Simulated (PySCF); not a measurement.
**Question.** What does the PBE0-D3(BJ)/def2-SVP structure of `F[c-]12->[Zr+]345([Cl])([Cl])([Cl])<-[cH]([cH]->3[cH]->41)[cH]->52` (Zr(C5H4F)Cl3) look like in three dimensions? (Singlet state.)

**Answer.** 
```xyz
14
C5H4Cl3FZr angstrom
Zr     0.0726    0.0627   -1.3578
C      0.4089   -1.0955    0.8745
F      0.9273   -2.3078    0.8962
C      1.1508    0.1035    0.9066
C      0.2071    1.1633    0.8459
C     -1.0895    0.6041    0.7575
C     -0.9681   -0.8094    0.7556
H      2.2335    0.1856    0.9748
H      0.4438    2.2270    0.8487
H     -2.0209    1.1630    0.6780
H     -1.7673   -1.5449    0.6885
Cl     2.2940    0.0574   -2.1332
Cl    -0.9466    1.9407   -2.3348
Cl    -0.9652   -1.7936   -2.3574
```

Any rigid rotation of these coordinates is as good. Atoms count from 1 in this order. The 5 C–Zr bonds span 2.467 Å (Zr1–C5) to 2.537 Å (Zr1–C2), a spread of 0.070 Å. Zr1 (zirconium bonded to 5 C and 3 Cl) has angles from 32.5° to 142.0°. All 3 Cl–Zr bonds measure 2.349 to 2.353 Å.

Bonds between heavy atoms (Å): Zr1–C2 2.537, Zr1–C4 2.508, Zr1–C5 2.467, Zr1–C6 2.474, Zr1–C7 2.512, Zr1–Cl12 2.353, Zr1–Cl13 2.349, Zr1–Cl14 2.350, C2–F3 1.319, C2–C4 1.410, C2–C7 1.411, C4–C5 1.420, C5–C6 1.415, C6–C7 1.419.

The calculation used PySCF 2.14.0, PBE0-D3(BJ)/def2-SVP geometry optimisation, gas phase, def2 core potentials past Kr.

Point group: near Cs, missed by 0.35 Å at most; the miss may be what the optimiser left on a soft mode. No PBE0-D3(BJ)/def2-SVP frequencies stand behind this structure, so it isn't proved a minimum. Torsions: Zr1–C2–C4–Zr1 0°, Zr1–C2–C7–Zr1 0°, Zr1–C4–C5–Zr1 0°, Zr1–C5–C6–Zr1 0°, Zr1–C6–C7–Zr1 0°.

Cost: the PBE0-D3(BJ)/def2-SVP geometry optimisation behind this (14 atoms in its input) took 9.5 min of wall time on one thread of AMD EPYC 7R43, with a peak memory of 1.2 GiB. The host was shared with other jobs.
